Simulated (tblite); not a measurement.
A geometry optimisation, step by step.

C4H12GaNO.
Atom-mapped SMILES: `[CH2:1]=[CH:2][C@@H:3]([OH:4])[Ga@H-:5]([CH3:6])[NH3+:7]` (hydrogens: H8, H9 on C1; H10 on C2; H11 on C3; H12 on O4; H13 on Ga5; H14, H15, H16 on C6; H17, H18, H19 on N7)
Bond orders are those of one Lewis drawing.

Computed with GFN2-xTB (tblite), gas phase: L-BFGS steps from a force-field or distance-geometry start until the largest atomic force falls under 0.01 eV/Å. 10 of its 172 geometries are shown.

Step 0: E = -619.0354 eV, largest atomic force 3.048 eV/Å
```
atom  x, y, z in Å  |  force x, y, z in eV/Å
C1     -2.691   -1.146   -0.535   -0.533  -0.420   0.390
C2     -1.964   -0.517    0.369   -0.356  -0.239   0.173
C3     -0.870    0.374   -0.139    0.411  -1.766  -0.782
O4     -1.294    1.690   -0.329   -0.290   1.844  -0.596
Ga5     0.827    0.218    0.888   -0.882   2.564   1.393
C6      2.045    1.706    0.389    1.076   0.065   0.478
N7      1.573   -1.495    0.470    0.310  -1.987   0.456
H8     -3.506   -1.816   -0.279    0.152   0.049  -0.135
H9     -2.486   -0.977   -1.577   -0.200  -0.157  -0.165
H10    -2.119   -0.648    1.455    0.074   0.285  -0.694
H11    -0.638   -0.028   -1.169   -0.028  -0.019   0.216
H12    -1.489    1.845   -1.280   -0.028  -0.167   0.942
H13     0.577    0.286    2.472    0.188  -0.461  -0.214
H14     2.143    1.855   -0.703    0.163   0.208   0.457
H15     1.746    2.663    0.886    0.163  -0.614  -0.563
H16     3.062    1.453    0.825   -0.593   0.471  -0.602
H17     1.151   -1.862   -0.400    0.576   0.070   0.300
H18     1.322   -2.168    1.239    0.311   0.566  -0.786
H19     2.603   -1.424    0.441   -0.515  -0.292  -0.269
```

Step 19: E = -620.1077 eV, largest atomic force 0.390 eV/Å
```
atom  x, y, z in Å  |  force x, y, z in eV/Å
C1     -2.818   -1.251   -0.599   -0.002   0.003   0.067
C2     -2.048   -0.508    0.183    0.011   0.028  -0.099
C3     -0.846    0.227   -0.283    0.079   0.160  -0.073
O4     -1.007    1.690   -0.231   -0.261  -0.189  -0.141
Ga5     0.739    0.520    0.971    0.135   0.084   0.130
C6      2.185    1.861    0.454   -0.221  -0.176  -0.022
N7      1.628   -1.567    0.536    0.107  -0.057  -0.077
H8     -3.618   -1.829   -0.176   -0.210  -0.078  -0.049
H9     -2.693   -1.321   -1.669    0.157  -0.050   0.035
H10    -2.286   -0.447    1.240    0.110   0.120   0.025
H11    -0.636   -0.051   -1.329   -0.129   0.046  -0.091
H12    -1.736    1.936   -0.829    0.235   0.022   0.310
H13     0.523    0.132    2.484   -0.108   0.034   0.038
H14     2.174    1.855   -0.640    0.215   0.112  -0.080
H15     1.988    2.891    0.771   -0.043  -0.166   0.015
H16     3.185    1.586    0.804   -0.091   0.023  -0.072
H17     1.245   -1.887   -0.349   -0.053   0.010  -0.044
H18     1.372   -2.253    1.241   -0.034   0.059   0.072
H19     2.639   -1.574    0.447    0.103   0.017   0.055
```

Step 38: E = -620.2999 eV, largest atomic force 0.157 eV/Å
```
atom  x, y, z in Å  |  force x, y, z in eV/Å
C1     -2.834   -1.333   -0.601    0.048  -0.031  -0.001
C2     -2.084   -0.468    0.069   -0.015   0.064   0.018
C3     -0.866    0.200   -0.422    0.050   0.009  -0.025
O4     -0.874    1.637   -0.052   -0.009  -0.038   0.074
Ga5     0.735    0.482    0.825   -0.069  -0.084   0.019
C6      2.189    1.798    0.381    0.053   0.006  -0.012
N7      1.754   -1.565    0.558   -0.021  -0.023   0.037
H8     -3.697   -1.796   -0.153    0.012  -0.045  -0.012
H9     -2.597   -1.628   -1.608    0.007  -0.022  -0.078
H10    -2.366   -0.201    1.081    0.037   0.053   0.082
H11    -0.802    0.134   -1.517   -0.037  -0.001  -0.026
H12    -1.742    2.007   -0.238   -0.093   0.123  -0.027
H13     0.257    0.239    2.295    0.017   0.002  -0.007
H14     2.327    1.903   -0.699   -0.017   0.028   0.008
H15     1.914    2.781    0.774   -0.005   0.026  -0.062
H16     3.161    1.550    0.813    0.013  -0.067   0.017
H17     1.356   -1.905   -0.315    0.101  -0.021  -0.004
H18     1.395   -2.156    1.302   -0.016  -0.009   0.039
H19     2.765   -1.669    0.531   -0.058   0.031  -0.041
```

Step 57: E = -620.3370 eV, largest atomic force 0.051 eV/Å
```
atom  x, y, z in Å  |  force x, y, z in eV/Å
C1     -2.763   -1.380   -0.597    0.000   0.002  -0.023
C2     -2.105   -0.433    0.059    0.001  -0.003   0.024
C3     -0.953    0.324   -0.453   -0.003   0.006   0.015
O4     -0.946    1.714    0.044    0.005   0.030   0.001
Ga5     0.683    0.466    0.765    0.001  -0.006   0.042
C6      2.191    1.737    0.339    0.031  -0.001  -0.015
N7      1.724   -1.597    0.579    0.002   0.012  -0.005
H8     -3.558   -1.943   -0.140    0.011  -0.011  -0.012
H9     -2.512   -1.635   -1.613   -0.007  -0.027  -0.036
H10    -2.375   -0.200    1.084   -0.005   0.025   0.040
H11    -0.946    0.339   -1.550    0.028   0.002  -0.004
H12    -1.768    2.166   -0.183   -0.046  -0.020   0.011
H13     0.242    0.224    2.246    0.003  -0.023  -0.018
H14     2.364    1.834   -0.736    0.011  -0.022  -0.031
H15     1.959    2.739    0.712   -0.020  -0.015   0.004
H16     3.133    1.436    0.801    0.029  -0.011  -0.004
H17     1.487   -2.043   -0.303   -0.029   0.017  -0.006
H18     1.394   -2.196    1.331   -0.022   0.025  -0.006
H19     2.737   -1.543    0.639    0.009   0.021   0.024
```

Step 76: E = -620.3479 eV, largest atomic force 0.053 eV/Å
```
atom  x, y, z in Å  |  force x, y, z in eV/Å
C1     -2.710   -1.399   -0.622    0.005  -0.012   0.003
C2     -2.104   -0.430    0.052    0.008  -0.011   0.011
C3     -0.969    0.368   -0.435   -0.021   0.017   0.012
O4     -1.000    1.743    0.102    0.034   0.026   0.031
Ga5     0.669    0.487    0.779    0.017   0.006   0.022
C6      2.221    1.688    0.304   -0.031   0.008  -0.018
N7      1.696   -1.553    0.580   -0.020   0.007   0.020
H8     -3.485   -2.001   -0.181   -0.012   0.007  -0.023
H9     -2.428   -1.641   -1.635   -0.002  -0.008   0.018
H10    -2.403   -0.200    1.071   -0.012  -0.045   0.003
H11    -0.962    0.418   -1.530    0.031  -0.006  -0.010
H12    -1.863    2.145   -0.054   -0.013   0.019  -0.007
H13     0.237    0.221    2.260    0.003   0.015  -0.033
H14     2.374    1.713   -0.778    0.038  -0.014  -0.017
H15     2.034    2.717    0.618   -0.003   0.011   0.015
H16     3.159    1.373    0.769   -0.021   0.003  -0.020
H17     1.517   -2.010   -0.310    0.015   0.023  -0.007
H18     1.306   -2.136    1.315   -0.011  -0.027   0.009
H19     2.700   -1.494    0.720   -0.006  -0.018  -0.010
```

Step 95: E = -620.3597 eV, largest atomic force 0.035 eV/Å
```
atom  x, y, z in Å  |  force x, y, z in eV/Å
C1     -2.639   -1.431   -0.677   -0.003  -0.009   0.001
C2     -2.102   -0.469    0.064    0.000  -0.007  -0.002
C3     -0.987    0.395   -0.349   -0.023   0.004  -0.005
O4     -1.067    1.743    0.251    0.022  -0.015  -0.022
Ga5     0.676    0.546    0.826    0.020   0.005   0.007
C6      2.252    1.659    0.218   -0.007  -0.008   0.007
N7      1.626   -1.519    0.624    0.010  -0.013   0.005
H8     -3.404   -2.087   -0.296    0.003   0.016  -0.005
H9     -2.313   -1.616   -1.689    0.009   0.013   0.030
H10    -2.450   -0.307    1.081    0.014  -0.012  -0.011
H11    -0.957    0.495   -1.442    0.010   0.015  -0.006
H12    -1.914    2.156    0.045   -0.021   0.016   0.005
H13     0.285    0.355    2.321    0.023   0.006  -0.004
H14     2.416    1.572   -0.861   -0.022  -0.001   0.010
H15     2.118    2.721    0.437   -0.027  -0.004  -0.009
H16     3.174    1.347    0.715    0.007   0.003   0.006
H17     1.518   -1.840   -0.335    0.004  -0.012  -0.007
H18     1.144   -2.176    1.232   -0.009   0.011  -0.014
H19     2.615   -1.534    0.856   -0.008  -0.009   0.014
```

Step 114: E = -620.3659 eV, largest atomic force 0.070 eV/Å
```
atom  x, y, z in Å  |  force x, y, z in eV/Å
C1     -2.566   -1.439   -0.707   -0.023  -0.003  -0.007
C2     -2.077   -0.472    0.061   -0.002  -0.003   0.020
C3     -0.981    0.434   -0.308    0.009  -0.020   0.007
O4     -1.085    1.752    0.346    0.008  -0.012   0.002
Ga5     0.698    0.559    0.847    0.000  -0.024  -0.010
C6      2.239    1.657    0.145   -0.007  -0.002   0.021
N7      1.572   -1.542    0.647    0.047  -0.035   0.013
H8     -3.318   -2.124   -0.351    0.017   0.022  -0.024
H9     -2.216   -1.591   -1.716    0.005  -0.005   0.030
H10    -2.449   -0.343    1.073   -0.003  -0.012   0.021
H11    -0.942    0.581   -1.395   -0.012   0.005  -0.014
H12    -1.950    2.148    0.178   -0.006   0.018  -0.014
H13     0.378    0.404    2.362   -0.013  -0.016  -0.021
H14     2.402    1.478   -0.923   -0.002   0.011   0.016
H15     2.055    2.727    0.269    0.028  -0.011  -0.012
H16     3.172    1.424    0.666    0.010   0.031  -0.015
H17     1.624   -1.796   -0.337   -0.011  -0.002   0.061
H18     0.937   -2.190    1.110    0.018   0.038  -0.053
H19     2.497   -1.659    1.057   -0.064   0.019  -0.021
```

Step 133: E = -620.3694 eV, largest atomic force 0.031 eV/Å
```
atom  x, y, z in Å  |  force x, y, z in eV/Å
C1     -2.562   -1.435   -0.698   -0.007  -0.001   0.000
C2     -2.069   -0.475    0.075   -0.027   0.011  -0.010
C3     -0.978    0.433   -0.306    0.008  -0.014   0.010
O4     -1.069    1.748    0.353   -0.004   0.018   0.017
Ga5     0.712    0.548    0.836   -0.007  -0.003  -0.007
C6      2.236    1.675    0.139   -0.002  -0.002   0.009
N7      1.566   -1.554    0.641    0.004  -0.020   0.003
H8     -3.315   -2.122   -0.351    0.002   0.000   0.011
H9     -2.209   -1.581   -1.706    0.001  -0.001  -0.001
H10    -2.437   -0.349    1.089    0.012  -0.004   0.008
H11    -0.960    0.584   -1.392    0.012  -0.003  -0.018
H12    -1.921    2.165    0.174   -0.002  -0.010  -0.006
H13     0.382    0.354    2.345    0.004   0.007  -0.009
H14     2.400    1.485   -0.927    0.000   0.003  -0.003
H15     2.022    2.742    0.244    0.005  -0.002   0.001
H16     3.178    1.482    0.656   -0.003  -0.002   0.006
H17     1.692   -1.823   -0.331    0.006   0.007   0.006
H18     0.874   -2.177    1.052    0.008   0.014  -0.015
H19     2.447   -1.691    1.130   -0.010   0.003  -0.001
```

Step 152: E = -620.3720 eV, largest atomic force 0.027 eV/Å
```
atom  x, y, z in Å  |  force x, y, z in eV/Å
C1     -2.603   -1.439   -0.664   -0.012   0.022  -0.001
C2     -2.073   -0.479    0.083    0.008  -0.010   0.005
C3     -0.981    0.415   -0.330   -0.001  -0.008   0.004
O4     -1.064    1.741    0.314    0.000   0.015  -0.019
Ga5     0.711    0.546    0.805    0.010  -0.004  -0.001
C6      2.245    1.690    0.162   -0.001   0.003  -0.001
N7      1.589   -1.544    0.612   -0.018  -0.017   0.010
H8     -3.355   -2.109   -0.282    0.010  -0.006  -0.003
H9     -2.293   -1.599   -1.685    0.008   0.004   0.011
H10    -2.402   -0.345    1.110    0.000   0.002  -0.004
H11    -0.974    0.551   -1.418   -0.006  -0.005  -0.008
H12    -1.912    2.160    0.123   -0.003  -0.001   0.011
H13     0.382    0.331    2.312   -0.012   0.002   0.008
H14     2.438    1.531   -0.904   -0.001   0.001   0.003
H15     2.036    2.754    0.295    0.009  -0.015   0.002
H16     3.172    1.471    0.700   -0.009   0.011  -0.009
H17     1.836   -1.806   -0.339    0.007   0.013  -0.018
H18     0.840   -2.159    0.922    0.011  -0.007   0.000
H19     2.397   -1.700    1.208    0.000  -0.001   0.009
```

Step 171: E = -620.3739 eV, largest atomic force 0.009 eV/Å
```
atom  x, y, z in Å  |  force x, y, z in eV/Å
C1     -2.617   -1.433   -0.636   -0.002   0.000   0.001
C2     -2.064   -0.474    0.097    0.003   0.002  -0.002
C3     -0.980    0.412   -0.350    0.002   0.000   0.001
O4     -1.053    1.750    0.268    0.002   0.008   0.003
Ga5     0.707    0.541    0.794   -0.009  -0.001  -0.001
C6      2.248    1.687    0.173   -0.002   0.003   0.003
N7      1.593   -1.545    0.601    0.002  -0.007   0.001
H8     -3.358   -2.104   -0.235   -0.001  -0.001  -0.001
H9     -2.329   -1.595   -1.663    0.001  -0.002   0.004
H10    -2.368   -0.334    1.130   -0.001  -0.001  -0.006
H11    -0.988    0.525   -1.441   -0.004   0.002   0.004
H12    -1.919    2.150    0.114    0.004  -0.004  -0.004
H13     0.350    0.326    2.295   -0.001   0.000   0.002
H14     2.446    1.544   -0.894   -0.003   0.000   0.000
H15     2.037    2.749    0.320    0.003  -0.001  -0.002
H16     3.172    1.464    0.712    0.001  -0.001  -0.003
H17     1.947   -1.750   -0.330    0.000   0.003   0.004
H18     0.830   -2.189    0.797    0.007   0.005  -0.001
H19     2.336   -1.716    1.273   -0.003  -0.004  -0.005
```

**Question.** Summarise the path.

**Answer.** The energy falls by 129.14 kJ/mol from step 0 to step 171; nine tenths of that is first reached at step 26. It falls at every step. The largest force goes from 3.048 to 0.009 eV/Å. Among the bonds Ga5–N7 changes most, from 1.915 to 2.275 Å; the atoms move by 0.611 Å rms after alignment.

What follows is the cost of the whole relaxation. The run took 2.0 s of wall time on one thread, Arm Neoverse N1 (aarch64), shared host with 64 logical CPUs at a one-minute load of 55.
